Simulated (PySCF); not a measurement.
# Spinor energies of Rn(51+) (radon, charge +51)

Start: [Ar] 3d10 4s2 4p5; 4p1/2 filled at m_j = -1/2, +1/2; 4p3/2 filled at m_j = -1/2, +1/2, +3/2. Calculated with PySCF 2.14 in an uncontracted even-tempered set (16 s from 7.7 bohr⁻², ratio 2.8; 14 p from 10 bohr⁻², ratio 2.8; 8 d from 18 bohr⁻², ratio 2.8; 4 f from 45 bohr⁻², ratio 3): generalised Hartree-Fock with the X2C-1e Hamiltonian and a Gaussian nucleus; one run each with spin-orbit coupling (SO) switched off, then screened by Boettger's factors.

```csv
spinor shell,electrons,"ε, spin-free (eV)","ε, screened SO (eV)",weight of nominal j (screened SO),"rms radius, screened SO (bohr)"
1s1/2,2,-101741.0,-101686.4,1.000,0.0169
2s1/2,2,-20930.9,-20912.2,1.000,0.0682
2p1/2,2,-18197.0,-20205.3,1.000,0.0575
2p3/2,4,-18197.0,-17443.3,1.000,0.0662
3s1/2,2,-7156.7,-7149.3,1.000,0.172
3p1/2,2,-6364.7,-6839.1,1.000,0.164
3p3/2,4,-6364.7,-6179.9,1.000,0.180
3d3/2,4,-5615.9,-5694.8,1.000,0.156
4s1/2,2,-3349.9,-3347.4,1.000,0.361
4p1/2,2,-3064.7,-3216.6,1.000,0.352
4p3/2,3,-3064.7,-3004.9,1.000,0.374
```

Task: Where does 3d5/2 lie, and what is the 3d spin-orbit splitting (screened SO)?

Result: At -5556.5 eV, 138.33 eV above 3d3/2.

```tsv
quantity	spin-free	screened SO
E (hartree)	-21604.96644	-21660.08605
M_J	3/2	3/2
⟨J²⟩	3.751	3.750
⟨L²⟩	2.000	2.136
⟨S²⟩	0.750	0.886
```

Each row is a mean over spinors that exchange with the open shell spreads, by up to 15.363 eV (4s1/2).

Breit and QED terms are absent; they matter most for the inner s and p1/2 levels.

Densities and radii are taken from the X2C orbitals without a picture-change correction, which distorts them close to the nucleus.

Without spin-orbit coupling the j labels of p, d and f shells carry no meaning; the spin-free column gives the mean over the occupied spinors of each nl shell.

Two timed runs behind this took 4.7 s of wall time each, on one thread of AMD EPYC 9R45. The hosts were shared with other jobs. Work shared with other runs, such as the integrals, isn't counted.
